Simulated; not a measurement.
Trial structure: AlH2(SiH3), start shape: T-shaped, trans H/H.

```xyz
7

Al    -1.6014     0.0000     0.0000
H     -1.6014     0.0000     1.5933
H     -1.6014     0.0000    -1.5933
Si     0.8305     0.0000     0.0000
H      1.3245     0.0000     1.3951
H      1.3245    -1.2082    -0.6976
H      1.3245     1.2082    -0.6976
```
Charge 0, spin multiplicity 1.

Problem. Does this structure survive relaxation with PBE/def2-TZVP, restricted as run, and what comes out?

Solution. After 9 energy evaluations the energy has fallen by 29.7 kcal/mol and the intended bonds are there, in a shape that is trigonal planar. The end point (Cs): not proven a minimum (small imaginary modes left: 10i cm⁻¹).

Final geometry:
```xyz
7

Al    -1.4142     0.0000     0.0123
H     -2.2608     0.0000     1.3688
H     -2.1950     0.0000    -1.3837
Si     1.0507     0.0000     0.0198
H      1.6542     0.0000     1.3918
H      1.5824    -1.2035    -0.7045
H      1.5824     1.2035    -0.7045
```

Bonds are judged by distance (1.2 times the sum of covalent radii, 1.32 for bridging hydrogen, 1.5 where pieces are held stiffly; atoms across a flat four-ring of two O, N, S or halogen bridges, and doubly bridged s-block atoms, are not joined).
